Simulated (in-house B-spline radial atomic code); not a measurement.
Checks on a self-consistent run for Lr VI (Lr5+), [Xe] 4f14 5d10 5f13 6s2 (6p1/2)2 (6p3/2)3. Method: Dirac-Hartree-Fock, average of the jj configuration, Fermi nucleus of rms radius 5.94651 fm. Calculated with a radial B-spline atomic code at the basis-set limit.

```
orbital       q       ε (Eh)     <1/r>         <r²>  small-component weight
  1s1/2       2  -5668.49760   152.528  0.000187019                 0.16672
  2s1/2       2  -1117.01151   39.6943   0.00269808                0.040276
  2p1/2       2  -1081.04518   39.7625   0.00180532                0.040566
  2p3/2       4   -829.81897   25.9989   0.00295583                0.032466
  3s1/2       2   -296.94908   14.2064     0.017572                0.014048
  3p1/2       2   -280.37286    14.132    0.0155908                0.014038
  3p3/2       4   -220.30642   10.4846    0.0215626                0.011665
  3d3/2       4   -194.86164   10.3662     0.015988                0.011521
  3d5/2       6   -183.67679   9.72761    0.0175408                0.010972
  4s1/2       2    -83.92053   6.07285    0.0797399               0.0052947
  4p1/2       2    -76.11563   5.96827    0.0784146                0.005201
  4p3/2       4    -59.41232   4.75352     0.102832               0.0043415
  4d3/2       4    -47.21406   4.57492    0.0995215               0.0041051
  4d5/2       6    -44.28757   4.34932      0.10689               0.0039002
  4f5/2       6    -28.22697   4.10661    0.0952892               0.0035308
  4f7/2       8    -27.40967   4.02235    0.0986325               0.0034459
  5s1/2       2    -22.01958   2.73707     0.325841               0.0018275
  5p1/2       2    -18.67031   2.62584     0.345659               0.0017239
  5p3/2       4    -14.27178   2.16682     0.452221               0.0013952
  5d3/2       4     -9.30960   1.94875     0.539297                0.001169
  5d5/2       6     -8.64316   1.85841     0.581439               0.0010934
  5f5/2  5.5714     -3.00956   1.41781      1.00097              0.00067557
  5f7/2  7.4286     -2.89659   1.38095      1.05274              0.00064605
  6s1/2       2     -5.15810   1.16955      1.51026              0.00047624
  6p1/2       2     -4.02712   1.06871       1.7758              0.00040794
  6p3/2       3     -3.20095  0.877055      2.43668              0.00029582
```

Electron-electron repulsion V_ee = 13036.7964 hartree.

Question: What total energy follows from the eigenvalues?

Answer: The eigenvalues count the repulsion twice, so E = Σqε - V_ee = -24664.526 - 13036.796 = -37701.323 hartree; the run printed -37701.323.

Question: Does the Dirac virial theorem hold?

Answer: For a point nucleus E = -2c²Σq·w, with w the small-component weight. Here Σq·w = 1.0018 and c = 137.0360, so the ratio E/(-2c²Σq·w) is 1.002008; the finite nucleus accounts for the departure from 1.

Question: What diamagnetic shielding (Lamb formula) and susceptibility (Langevin formula) do the radii give?

Answer: σ = (α²/3)Σq<1/r> = 974.325/(3·137.036²) = 17295 ppm, and χ = -0.79199×10⁻⁶·Σq<r²> = -31.32×10⁻⁶ cm³/mol with Σq<r²> = 39.548 bohr². Both are non-relativistic formulas without the paramagnetism of open shells; for so heavy an element the full relativistic shielding is larger by tens of per cent and can be twice as large.

Cost: the calculation behind this needed 1.5 s on one thread (processor not recorded).
